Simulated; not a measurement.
Results of a calculation; reference values are marked as such.
Species: Lr87+. Configuration: [Ne] 3s2 3p4. Code: a radial shooting solver on a logarithmic mesh with Libxc functionals. Model: scalar-relativistic Kohn-Sham, BLYP, spin-polarised, spherical densities, finite nucleus; open shells are filled with parallel spins first (spin-orbit coupling, left out, can overturn this in heavy ions); Fermi nuclear charge, rms radius 5.95 fm (estimated from 0.836 A^(1/3) + 0.57 fm).

Normalised radial functions P(r) = r R(r), r in bohr:

```
   r/bohr * 3s down (the largest magnitude, 3.22, reaches the edge; | marks zero)
0.0008358                             |     *
 0.001142                             |       *
 0.001572                             |        *
 0.002165                             |         *
 0.002982                             |          *
 0.004107                             |          *
 0.005656                             |         *
 0.007788                             |       *
  0.01073                             |  *
  0.01477                         *   |
  0.02034                  *          |
  0.02779             *               |
  0.03827              *              |
   0.0527                          *  |
  0.07258                             |              *
  0.09995                             |                          *
   0.1376                             |                       *
   0.1895                             |           *
    0.261                             |  *
   0.3595                             *
```

3s down: eigenvalue -15229.4 eV, 2 radial nodes at r = 0.0126, 0.0560 bohr, <r> = 0.117 bohr, 90 % of the charge inside 0.172 bohr.

The run behind this took 0.1 s of wall time on one thread (processor not recorded).
